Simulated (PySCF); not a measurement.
The PySCF input:
```python
from pyscf import gto, scf, dft

mol = gto.M(
    atom='''
B    -0.500376    0.355135    0.528565
O     0.888258    0.876562    0.248112
C     1.085730    2.228268    0.076857
H     0.860408    2.791755    0.992717
H     2.125978    2.387370   -0.222671
H     0.432593    2.615070   -0.718029
O    -0.439314   -0.972391    1.104541
C     0.712669   -1.725330    0.933428
H     1.588288   -1.158056    1.277037
H     0.604192   -2.658980    1.489942
H     0.892838   -1.952870   -0.130689
O    -0.996761    0.327107   -0.910423
C    -1.146723   -0.856825   -1.590462
H    -0.167502   -1.314797   -1.820193
H    -1.735586   -1.585547   -1.019734
H    -1.626859   -0.626517   -2.547978
''',
    basis='6-31g*',
    charge=0,
    spin=2,
    verbose=4,
)

mf = dft.UKS(mol)
mf.xc = 'b3lyp'
mf = mf.density_fit(auxbasis='def2-universal-jkfit')
mf.kernel()
```

Question: What is the computed Mulliken (on the basis functions themselves) charges in atom order (PySCF with DF-B3LYP/6-31G*)?

Answer: B1 0.45, O2 -0.39, C3 -0.20, H4 0.16, H5 0.15, H6 0.18, O7 -0.48, C8 -0.20, H9 0.14, H10 0.14, H11 0.11, O12 -0.36, C13 -0.23, H14 0.17, H15 0.18, H16 0.16

Question: Estimate the number of basis functions that DF-B3LYP/6-31G* returns for this input.

Answer: 116

Question: What is the computed <S^2> (DF-B3LYP/6-31G*)?

Answer: 2.005

These values belong to the state on which the SCF converged, which isn't shown to be the lowest.
